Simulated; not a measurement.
Os XVII, configuration [Kr] 4d10 4f12 5s2 (the NIST ground configuration).

All-electron calculation, scalar-relativistic Kohn-Sham, PBEsol, spin-polarised, spherical densities, finite nucleus; open shells are filled with parallel spins first (spin-orbit coupling, left out, can overturn this in heavy ions); Fermi nuclear charge, rms radius 5.4126 fm. Program: a radial shooting solver on a logarithmic mesh with Libxc functionals.

Energy parts (Ry):
part                       energy
total                 -34310.8058
kinetic                38029.2952
electron-nucleus      -83450.1199
Hartree                11750.2670
exchange-correlation    -640.2481

Orbitals (lengths in bohr, moments of r in powers of bohr; <r^-3> diverges for s and p1/2):
| orbital | occ. | eigenvalue (Ry) | <1/r> | <r^-3> | <r^2> |
|---|---|---|---|---|---|
| 1s up | 1 | -5452.314 | 90.39 | - | 0.0004338 |
| 1s down | 1 | -5452.315 | 90.39 | - | 0.0004338 |
| 2s up | 1 | -971.4764 | 21.17 | - | 0.006645 |
| 2s down | 1 | -971.4719 | 21.17 | - | 0.006645 |
| 2p up | 3 | -849.7100 | 19.05 | 21890 | 0.005532 |
| 2p down | 3 | -849.7066 | 19.05 | 21890 | 0.005532 |
| 3s up | 1 | -246.1425 | 7.845 | - | 0.04299 |
| 3s down | 1 | -246.0312 | 7.848 | - | 0.04297 |
| 3p up | 3 | -210.3633 | 7.213 | 4936 | 0.04386 |
| 3p down | 3 | -210.2511 | 7.216 | 4940 | 0.04383 |
| 3d up | 5 | -170.3218 | 6.806 | 626.5 | 0.03633 |
| 3d down | 5 | -170.2356 | 6.809 | 627.0 | 0.03629 |
| 4s up | 1 | -71.97912 | 3.373 | - | 0.2074 |
| 4s down | 1 | -71.79016 | 3.371 | - | 0.2075 |
| 4p up | 3 | -60.12222 | 3.069 | 1192 | 0.2343 |
| 4p down | 3 | -59.94025 | 3.067 | 1190 | 0.2345 |
| 4d up | 5 | -45.38784 | 2.763 | 133.1 | 0.2632 |
| 4d down | 5 | -45.21023 | 2.761 | 132.8 | 0.2636 |
| 4f up | 7 | -28.89579 | 2.395 | 26.24 | 0.3009 |
| 4f down | 5 | -28.71346 | 2.390 | 26.15 | 0.3025 |
| 5s up | 1 | -29.04477 | 1.541 | - | 0.8792 |
| 5s down | 1 | -28.95603 | 1.538 | - | 0.8824 |

The highest occupied level is 4f down at -390.67 eV. The electron density at the nucleus is 1.788e+06 e/bohr^3 (large components only). The spin density at the nucleus is -1.60 e/bohr^3 (1s 0.06, 2s -1.64, 3s -15.68, 4s 7.07, 5s 8.59). The density falls to 0.001 e/bohr^3 at r = 1.82 bohr. Summed over all electrons, <r^2> = 10.60 bohr^2, which gives a Langevin (diamagnetic) susceptibility term of -8.39 x 10^-6 cm^3/mol.

Time and hardware: the calculation behind this took 0.25 s of wall time on one thread (processor not recorded).
